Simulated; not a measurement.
Species: Es4+. Configuration: [Hg] 5f9.25 6p5.75 (fractional occupations, a model configuration).

All-electron calculation, Dirac Kohn-Sham, PBE, spin-unpolarised, spherical densities, finite nucleus; open shells fill j = l - 1/2 first; Fermi nuclear charge, rms radius 5.85 fm (estimated from 0.836 A^(1/3) + 0.57 fm). Program: a radial shooting solver on a logarithmic mesh with Libxc functionals.

Energy parts (eV):
total: -924273.68
kinetic: 1181256.75
electron-nucleus: -2427417.04
Hartree: 336809.26
exchange-correlation: -14922.65

Orbitals (lengths in bohr, moments of r in powers of bohr; <r^-3> diverges for s and p1/2; r(max) is where P^2 peaks):
orbital  occ.  eigenvalue (eV)    r(max)  <r^-3>      <r^2>      <r>
1s1/2       2        -138633.2  0.007067       -  0.0002116  0.01220
2s1/2       2        -26679.00   0.04325       -   0.003076  0.05032
2p1/2       2        -25832.03   0.03013       -   0.002077  0.04025
2p3/2       4        -20283.16   0.04002   46290   0.003233  0.05148
3s1/2       2        -6922.952    0.1226       -    0.01996   0.1315
3p1/2       2        -6527.064    0.1129       -    0.01776   0.1229
3p3/2       4        -5224.162    0.1323   11860    0.02379   0.1430
3d3/2       4        -4598.826    0.1011    2127    0.01768   0.1227
3d5/2       6        -4346.525    0.1062    1562    0.01926   0.1285
4s1/2       2        -1870.157    0.2720       -    0.09117   0.2839
4p1/2       2        -1685.857    0.2671       -    0.08996   0.2808
4p3/2       4        -1333.777    0.3039    3261     0.1158   0.3193
4d3/2       4        -1041.922    0.2906   557.6     0.1130   0.3132
4d5/2       6        -979.0542    0.3008   397.4     0.1209   0.3243
4f5/2       6        -594.5474    0.2515   102.5     0.1100   0.3075
4f7/2       8        -577.1978    0.2559   94.96     0.1137   0.3128
5s1/2       2        -463.0182    0.5545       -     0.3743   0.5785
5p1/2       2        -387.2031    0.5659       -     0.3992   0.5961
5p3/2       4        -296.7584    0.6394   833.1     0.5139   0.6766
5d3/2       4        -185.4010    0.6778   122.1     0.6221   0.7403
5d5/2       6        -171.9180    0.7008   85.43     0.6687   0.7675
5f5/2       6         -50.1278    0.8299   12.38      1.307    1.047
5f7/2    3.25         -48.1309    0.8462   11.18      1.376    1.073
6s1/2       2        -101.3435     1.156       -      1.748    1.252
6p1/2       2         -77.9949     1.245       -      2.114    1.374
6p3/2    3.75         -62.3535     1.438   137.9      2.845    1.595

The highest occupied level is 5f7/2 at -48.131 eV. Summed over all electrons, <r^2> = 44.76 bohr^2, which gives a Langevin (diamagnetic) susceptibility term of -35.5 x 10^-6 cm^3/mol. The electron density at the nucleus is 1.12e+07 e/bohr^3. The density falls to 0.001 e/bohr^3 at r = 3.20 bohr.

The calculation behind this took 0.26 s on one thread (processor not recorded).
